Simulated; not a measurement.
`C=N[Si](N)(O)F` + `C/N=C(\N)O` → `N[Si](N)(O)F` + `C=N/C(O)=N\C`  (formal exchange of groups at the Si–N bond)

Computed with an electronic-structure code on PBE0-D4/def2-TZVP structures; ΔE is electronic, products minus reactants. CCSD(T)/CBS is the MP2 limit (def2-TZVPP, def2-QZVPP) plus CCSD(T) − MP2 in def2-TZVPP, frozen cores. Double bonds are as drawn, so ΔE can hold a change between cis and trans. DFT in def2-TZVPP. B3LYP here is the variant with VWN-RPA as its local correlation; programs differ in this. Each species was taken in one conformer, which may not be the lowest.

```json
{"level": "PBE-D4", "ΔE (kJ/mol)": "-11.7", "difference from CCSD(T)/CBS": "4.6"}
{"level": "r2SCAN-D4", "ΔE (kJ/mol)": "-11.0", "difference from CCSD(T)/CBS": "5.3"}
{"level": "PBE0-D4", "ΔE (kJ/mol)": "-10.5", "difference from CCSD(T)/CBS": "5.8"}
{"level": "B3LYP-D4", "ΔE (kJ/mol)": "-11.4", "difference from CCSD(T)/CBS": "4.9"}
{"level": "ωB97X-V", "ΔE (kJ/mol)": "-8.6", "difference from CCSD(T)/CBS": "7.7"}
{"level": "ωB97M-V", "ΔE (kJ/mol)": "-9.3", "difference from CCSD(T)/CBS": "7.0"}
{"level": "B2PLYP", "ΔE (kJ/mol)": "-12.6", "difference from CCSD(T)/CBS": "3.7"}
{"level": "PBE", "ΔE (kJ/mol)": "-11.8", "difference from CCSD(T)/CBS": "4.5"}
{"level": "r2SCAN", "ΔE (kJ/mol)": "-11.0", "difference from CCSD(T)/CBS": "5.3"}
{"level": "PBE0", "ΔE (kJ/mol)": "-10.6", "difference from CCSD(T)/CBS": "5.7"}
{"level": "B3LYP", "ΔE (kJ/mol)": "-11.6", "difference from CCSD(T)/CBS": "4.7"}
{"level": "HF/def2-TZVPP", "ΔE (kJ/mol)": "-6.4", "difference from CCSD(T)/CBS": "9.9"}
{"level": "MP2/def2-TZVPP", "ΔE (kJ/mol)": "-13.6", "difference from CCSD(T)/CBS": "2.7"}
{"level": "SCS-MP2/def2-TZVPP", "ΔE (kJ/mol)": "-13.4", "difference from CCSD(T)/CBS": "2.9"}
{"level": "CCSD/def2-TZVPP", "ΔE (kJ/mol)": "-13.6", "difference from CCSD(T)/CBS": "2.7"}
{"level": "CCSD(T)/def2-TZVPP", "ΔE (kJ/mol)": "-15.6", "difference from CCSD(T)/CBS": "0.7"}
{"level": "HF/def2-QZVPP", "ΔE (kJ/mol)": "-6.2", "difference from CCSD(T)/CBS": "10.1"}
{"level": "MP2/def2-QZVPP", "ΔE (kJ/mol)": "-13.9", "difference from CCSD(T)/CBS": "2.4"}
{"level": "SCS-MP2/def2-QZVPP", "ΔE (kJ/mol)": "-13.7", "difference from CCSD(T)/CBS": "2.6"}
{"level": "HF/CBS(def2)", "ΔE (kJ/mol)": "-6.2", "difference from CCSD(T)/CBS": "10.1"}
{"level": "MP2/CBS(def2)", "ΔE (kJ/mol)": "-14.3", "difference from CCSD(T)/CBS": "2.0"}
{"level": "CCSD/CBS(def2)", "ΔE (kJ/mol)": "-14.3", "difference from CCSD(T)/CBS": "2.0"}
{"level": "CCSD(T)/CBS", "ΔE (kJ/mol)": "-16.3", "difference from CCSD(T)/CBS": "0"}
```

Largest T1 diagnostic among the species: 0.014.

In def2-TZVPP, CCSD(T) changes the Hartree–Fock value by −9.2 kJ/mol (the triples alone add −2.0 kJ/mol) and MP2 changes it by −7.2 kJ/mol.

CCSD(T)/CBS has its own doubt, a few kJ/mol and more with outer-core shells, so smaller differences from it don't rank the levels.

Wall times of runs on species here (10 to 12 atoms): PBE-D4/def2-TZVPP single point (4 runs), 1.9 to 2.7 s each; B3LYP-D4/def2-TZVPP single point (4 runs), 3.6 to 5.5 s each; wB97X-V/def2-TZVPP single point (4 runs), 6 to 8 s each; wB97M-V/def2-TZVPP single point (4 runs), 9 to 12 s each; PBE0-D4/def2-TZVP relaxation (4 runs), 27 to 55 s each; CCSD(T)/def2-TZVPP single point (4 runs), 87 s to 4.3 min each. They ran on 4 threads of various Arm Neoverse and Intel Xeon processors. The hosts were shared with other jobs. The program was a development build.
